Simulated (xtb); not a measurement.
C2H6AuClS, charge +2, triplet, at the geometry of the source list (GFN-xTB shapes and energies of metal compounds can be far from the true ones) (the multiplicity is a formal guess); GFN0-xTB in xtb.

xtb was given this input:
```
$ xtb mol.xyz --gfn 0 --chrg 2 --uhf 2 --json

# file mol.xyz
11

Au     1.61860000    -1.58070000     0.01030000
Cl     3.69980000    -2.33190000     0.39400000
C     -0.21670000     0.79500000    -1.33070000
S     -0.54120000    -0.71430000    -0.36290000
C     -0.95800000     0.05260000     1.23660000
H      0.54380000     1.39440000    -0.84120000
H     -1.14600000     1.34890000    -1.42720000
H      0.13020000     0.47760000    -2.30840000
H     -0.14980000     0.69980000     1.56060000
H     -1.09920000    -0.75350000     1.94880000
H     -1.88160000     0.61220000     1.12010000
```

Output, abridged:

```
   ID    Z sym.   atoms
    1   79 Au     1
    2   17 Cl     2
    3    6 C      3, 5
    4   16 S      4
    5    1 H      6-11

           -------------------------------------------------
          |                Calculation Setup                |
           -------------------------------------------------

           -------------------------------------------------
          |                 G F N 0 - x T B                 |
           -------------------------------------------------

          ...................................................
          :                      SETUP                      :
          :.................................................:
          :  # basis functions                  50          :
          :  # atomic orbitals                  47          :
          :  # shells                           25          :
          :  # electrons                        36          :
          :  electronic temp.          300.0000000     K    :
          :  accuracy                    1.0000000          :
          :  -> integral cutoff          0.2500000E+02      :
          :  -> integral neglect         0.1000000E-07      :
          ...................................................

         :::::::::::::::::::::::::::::::::::::::::::::::::::::
         ::                     SUMMARY                     ::
         :::::::::::::::::::::::::::::::::::::::::::::::::::::
         :: total energy             -16.247315764552 Eh    ::
         :: gradient norm              0.045091579478 Eh/a0 ::
         :: HOMO-LUMO gap              4.672637085538 eV    ::
         ::.................................................::
         :: H0 energy                -19.339710910685 Eh    ::
         :: repulsion energy           0.137629292010 Eh    ::
         :: electrostat energy         2.957438207715 Eh    ::
         :: -> Gsolv                   0.000000000000 Eh    ::
         ::    -> Gsasa                0.000000000000 Eh    ::
         ::    -> Gshift               0.000000000000 Eh    ::
         :: dispersion energy         -0.002672353591 Eh    ::
         :: short-range corr.          0.000000000000 Eh    ::
         :: add. restraining           0.000000000000 Eh    ::
         :: total charge               2.000000000000 e     ::
         :::::::::::::::::::::::::::::::::::::::::::::::::::::

           -------------------------------------------------
          |                Property Printout                |
           -------------------------------------------------

    * Orbital Energies and Occupations

         #    Occupation            Energy/Eh            Energy/eV
      -------------------------------------------------------------
         1        2.0000           -0.9662521             -26.2931
       ...           ...                  ...                  ...
         7        2.0000           -0.5313898             -14.4599
         8        2.0000           -0.5264514             -14.3255
         9        2.0000           -0.5020763             -13.6622
        10        2.0000           -0.4882304             -13.2854
        11        2.0000           -0.4754725             -12.9383
        12        2.0000           -0.4715868             -12.8325
        13        2.0000           -0.4684440             -12.7470
        14        2.0000           -0.4459956             -12.1362
        15        2.0000           -0.4459776             -12.1357
        16        1.9997           -0.4353581             -11.8467
        17        1.9511           -0.4304845             -11.7141
        18        1.0492           -0.4248496             -11.5607
        19        1.0000           -0.4025980             -10.9552 (HOMO)
        20                         -0.2308818              -6.2826 (LUMO)
        21                         -0.1992148              -5.4209
        22                         -0.1540361              -4.1915
        23                         -0.1367846              -3.7221
        24                         -0.1193609              -3.2480
        25                         -0.1135280              -3.0893
        26                         -0.1002503              -2.7280
        27                         -0.0975881              -2.6555
        28                         -0.0788975              -2.1469
        29                         -0.0674412              -1.8352
        30                         -0.0652612              -1.7758
       ...                                ...                  ...
        47                          1.0294063              28.0116
      -------------------------------------------------------------
                  HL-Gap            0.1717163 Eh            4.6726 eV
             Fermi-level            0.0000000 Eh            0.0000 eV

     #   Z          covCN         q      C6AA      α(0)
     1  79 Au       1.826     0.028   315.113    33.676
     2  17 Cl       0.879     0.345    87.680    14.314
     3   6 C        3.744    -0.553    37.706     8.864
     4  16 S        2.885     0.504   119.969    18.467
     5   6 C        3.744    -0.553    37.707     8.864
     6   1 H        0.925     0.350     0.578     1.189
     7   1 H        0.925     0.371     0.532     1.141
     8   1 H        0.925     0.394     0.487     1.091
     9   1 H        0.925     0.350     0.578     1.189
    10   1 H        0.925     0.394     0.487     1.091
    11   1 H        0.925     0.371     0.532     1.141

 Mol. C6AA /au·bohr⁶  :       2974.602275
 Mol. C8AA /au·bohr⁸  :     154097.661191
 Mol. α(0) /au        :         91.027546

Wiberg/Mayer (AO) data.
largest (>0.10) Wiberg bond orders for each atom

 ---------------------------------------------------------------------------
     #   Z sym  total        # sym  WBO       # sym  WBO       # sym  WBO
 ---------------------------------------------------------------------------
     1  79 Au   1.834 --     2 Cl   0.924     4 S    0.785
     2  17 Cl   1.012 --     1 Au   0.924
     3   6 C    3.951 --     4 S    0.984     8 H    0.972     7 H    0.965
                             6 H    0.960
     4  16 S    2.882 --     3 C    0.984     5 C    0.984     1 Au   0.785
     5   6 C    3.951 --     4 S    0.984    10 H    0.972    11 H    0.965
                             9 H    0.960
     6   1 H    0.979 --     3 C    0.960
     7   1 H    0.981 --     3 C    0.965
     8   1 H    0.979 --     3 C    0.972
     9   1 H    0.979 --     5 C    0.960
    10   1 H    0.979 --     5 C    0.972
    11   1 H    0.981 --     5 C    0.965
 ---------------------------------------------------------------------------

Topologies differ in total number of bonds
Writing topology from bond orders to xtbtopo.mol

 dipole moment from electron density (au)
     X       Y       Z
   0.2734  -2.8005  -0.7310  total (Debye):    7.390

           -------------------------------------------------
          | TOTAL ENERGY              -16.247315764552 Eh   |
          | GRADIENT NORM               0.045091579478 Eh/α |
          | HOMO-LUMO GAP               4.672637085538 eV   |
           -------------------------------------------------

normal termination of xtb
```
